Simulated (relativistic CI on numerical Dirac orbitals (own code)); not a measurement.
## Rf LXIX: computed level list

These numbers are calculated, not measured: Dirac-Coulomb-Breit CI, orbitals from a KLI potential per configuration, QED by a radiative potential, unscaled Slater integrals (own radial code, finite nucleus).

CI space (outside the closed core [Ar] 3d10): 4s²4p⁶, 4s²4p⁵4d, 4s²4p⁵4f, 4s4p⁶4d, 4s4p⁶4f, 4s²4p⁵5s, 4p⁶4d4f, 4p⁶4d², 4p⁵4d³, 4p⁵4d²4f, 4p⁵4d²5s, 4p⁶4f², 4p⁵4d4f², 4p⁵4f³, 4p⁵4f²5s. Double excitations out of closed p, d and f shells are left out; levels of such configurations are missing from the list, as are those of other unlisted configurations, and high levels can miss mixing partners.

```csv
No.,Configuration,Term,J,E (eV),%,Next component (%),Landé g
1,4s²4p⁶,¹S,0,0.00,100,,
2,4s²4p⁵4d,³P°,0,259.63,100,,
3,4s²4p⁵4d,³P°,1,269.64,63,35 ³D°,1.129
4,4s²4p⁵4d,³F°,3,271.85,55,38 ¹F°,1.057
5,4s²4p⁵4d,³D°,2,274.40,53,19 ³F°,1.060
6,4s²4p⁵4d,³F°,4,380.08,100,,1.239
7,4s²4p⁵4d,¹D°,2,384.29,47,42 ³P°,1.198
8,4s²4p⁵4d,³D°,3,392.85,70,28 ¹F°,1.225
9,4s²4p⁵4d,¹P°,1,421.74,58,23 ³P°,1.010
10,4s²4p⁵4f,³D,1,694.12,100,,0.490
11,4s²4p⁵4f,³G,4,703.09,55,42 ¹G,1.026
12,4s²4p⁵4f,³D,2,703.87,56,42 ³F,0.944
13,4s²4p⁵4f,³F,3,708.70,51,23 ³G,0.990
14,4s²4p⁵4f,³G,5,735.13,100,,1.190
15,4s²4p⁵4f,¹F,3,740.37,45,41 ³D,1.130
16,4s²4p⁵4f,³F,4,746.28,71,25 ¹G,1.169
17,4s²4p⁵4f,¹D,2,746.99,63,23 ³D,0.983
18,4s²4p⁵4d,³F°,2,868.65,74,21 ¹D°,0.754
19,4s²4p⁵4d,³D°,1,899.60,46,40 ¹P°,0.828
20,4s²4p⁵4d,³P°,2,984.26,47,37 ³D°,1.274
21,4s²4p⁵4d,³F°,3,988.39,43,34 ¹F°,1.099
22,4s4p⁶4d,³D,1,1084.83,100,,0.488
23,4s4p⁶4d,³D,2,1090.54,67,33 ¹D,1.098
24,4s4p⁶4d,³D,3,1196.47,98,1 4s²4p⁵4f ³F,1.319
25,4s4p⁶4d,¹D,2,1210.12,67,32 ³D,1.043
26,4s²4p⁵4f,³G,3,1302.18,73,19 ¹F,0.815
27,4s²4p⁵4f,³F,2,1313.55,44,34 ¹D,0.879
28,4s²4p⁵4f,³D,3,1340.38,53,30 ³F,1.193
29,4s²4p⁵4f,³G,4,1341.09,41,34 ¹G,1.073
30,4s4p⁶4f,³F°,2,1517.11,100,,0.657
31,4s4p⁶4f,³F°,3,1520.23,69,31 ¹F°,1.046
32,4s4p⁶4f,³F°,4,1552.48,100,,1.239
33,4s4p⁶4f,¹F°,3,1558.86,69,31 ³F°,1.017
34,4s²4p⁵5s,³P°,2,1655.05,100,,1.489
35,4s²4p⁵5s,¹P°,1,1658.58,66,34 ³P°,1.155
36,4p⁶4d²,³F,2,2177.56,70,26 ¹D,0.775
37,4p⁶4d²,³P,0,2193.08,64,35 ¹S,
38,4s²4p⁵5s,³P°,0,2259.00,100,,
39,4s²4p⁵5s,³P°,1,2260.59,66,34 ¹P°,1.319
40,4p⁶4d²,³F,3,2289.52,100,,1.072
41,4p⁶4d²,³P,2,2296.30,50,26 ¹D,1.162
42,4p⁶4d²,¹G,4,2298.89,76,24 ³F,1.048
43,4p⁶4d²,³P,1,2299.01,100,,1.490
44,4p⁶4d²,³F,4,2406.88,76,24 ¹G,1.180
45,4p⁶4d²,¹D,2,2412.73,48,45 ³P,1.196
46,4p⁶4d²,¹S,0,2428.36,64,35 ³P,
47,4p⁵4d³,³D°,2,2438.06,28,16 ⁵F°,1.079
48,4p⁵4d³,³P°,1,2443.05,24,23 ⁵D°,1.033
49,4p⁵4d³,³P°,0,2443.91,51,41 ⁵D°,
50,4p⁵4d³,³F°,3,2446.06,26,18 ³G°,1.058
51,4p⁵4d³,⁵F°,3,2542.81,37,23 ³D°,1.259
52,4p⁵4d³,⁵S°,2,2547.10,24,23 ³P°,1.461
53,4p⁵4d³,⁵G°,4,2547.66,31,23 ³F°,1.179
54,4p⁵4d³,⁵D°,2,2551.48,38,31 ³F°,1.132
55,4p⁵4d³,⁵D°,1,2551.73,40,33 ³D°,1.014
56,4p⁵4d³,⁵D°,0,2553.58,41,38 ³P°,
57,4p⁵4d³,³G°,5,2553.85,34,33 ³H°,1.130
58,4p⁵4d³,³F°,4,2554.23,28,21 ³H°,1.069
59,4p⁵4d³,³G°,3,2554.26,43,20 ³F°,1.032
60,4p⁵4d³,³H°,6,2554.63,42,26 ³I°,1.098
61,4p⁵4d³,³G°,4,2559.72,34,24 ³F°,1.087
62,4p⁵4d³,³D°,2,2560.55,33,24 ⁵D°,1.200
63,4p⁵4d³,³S°,1,2560.66,32,26 ³P°,1.605
64,4p⁵4d³,³G°,3,2562.36,27,23 ³F°,1.125
65,4p⁵4d³,¹H°,5,2566.63,32,31 ³G°,1.062
66,4p⁵4d³,³G°,3,2569.90,40,24 4p⁶4d4f ³G°,0.851
67,4p⁵4d³,³F°,4,2572.60,43,19 ³G°,1.188
68,4p⁵4d³,³P°,2,2574.50,23,21 ³F°,1.116
69,4p⁵4d³,³F°,2,2577.41,25,18 ¹D°,0.933
70,4p⁵4d³,³D°,3,2582.94,46,17 ¹F°,1.226
```

Energies count from the lowest computed level; ° marks odd parity.

The mean weight of the leading LS term, summed over parents, in these 70 levels is 58 %, and that of the leading jj configuration (from the same eigenvectors) 98 %, so jj coupling describes them better and the LS labels are nominal.

At this charge energies of transitions that change n are usually good to better than 1 %, and those within a shell (Δn = 0) to a few per cent.

LS names give the leading component of a level, which can be under half, so a name can repeat, a term be missing and a line seem to break the LS rules.

Cost: the run behind this took 2.4 s of wall time on one thread of AMD EPYC 7R43 (Zen 3). The host was shared with other jobs, which can slow a run.
